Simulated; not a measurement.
Two structures of C2H7NSi, singlet, reached by relaxing down either side of one saddle point (PBE0-D4/def2-TZVP). Energies are electronic, without zero-point energy. Program: an electronic-structure code. Basis: def2-TZVPP and def2-QZVPP. Cores are frozen in the correlated methods. Extrapolation: Hartree–Fock as exp(−7.88 √X), correlation as X^−2.97. First:

Si1  (-0.914, 0.683, -1.899)
H2  (-0.987, -0.504, -1.006)
H3  (0.450, 0.794, -2.468)
H4  (-1.895, 0.494, -3.000)
H5  (-1.264, 1.902, -1.132)
N6  (1.447, 1.218, 0.675)
C7  (1.081, 0.249, 1.174)
C8  (0.612, -0.972, 1.795)
H9  (0.829, -1.825, 1.150)
H10  (-0.466, -0.918, 1.955)
H11  (1.107, -1.120, 2.756)
(Å)

Second:

Si1  (-0.302, 1.282, -1.587)
H2  (-0.818, -1.133, -0.136)
H3  (0.836, 1.481, -2.520)
H4  (-1.321, 0.400, -2.236)
H5  (-0.918, 2.599, -1.285)
N6  (0.309, 0.607, -0.109)
C7  (-0.062, -0.501, 0.366)
C8  (0.475, -1.065, 1.636)
H9  (0.933, -2.042, 1.448)
H10  (-0.342, -1.236, 2.345)
H11  (1.210, -0.392, 2.076)
(Å)

Question: Which bonds change from the first to the second?

Answer: C₂H₃N (CC#N) + SiH₄ → C₂H₇NSi (CC=N[SiH3]); bonds formed: Si1–N6, H2–C7; bonds broken: Si1–H2.

Question: Give the saddle point's structure and its height above each. (Judge from chemistry; the value comes from the calculation.)

Answer: By the calculation: 2.332 eV above the first and 3.065 eV above the second (CCSD(T) at an estimated basis limit (MP2 extrapolated from triple and quadruple zeta, plus CCSD(T) − MP2 in triple zeta)).
```
11
angstrom
Si -0.4455 0.8529 -1.3835
H -0.4690 -0.5428 -0.5207
H 0.6759 0.7820 -2.3476
H -1.6009 0.2441 -2.1638
H -1.0661 2.1415 -0.9735
N 0.8936 1.1387 0.1457
C 0.4500 0.0704 0.4657
C 0.3988 -0.9794 1.4997
H 0.7061 -1.9402 1.0840
H -0.6172 -1.0769 1.8869
H 1.0744 -0.6903 2.3071
```

T1 diagnostic: at most 0.016.

For scale, one of the runs: CCSD(T)/def2-TZVPP, 233 basis functions, launched by `dft run in.yaml --threads 4 --pin off --events-out ev --progress --plain --max-ram 9574MiB`. The run took 81 s on 4 CPU threads of an Arm Neoverse V2 (shared host), with 4.1 GiB of host memory at its peak.
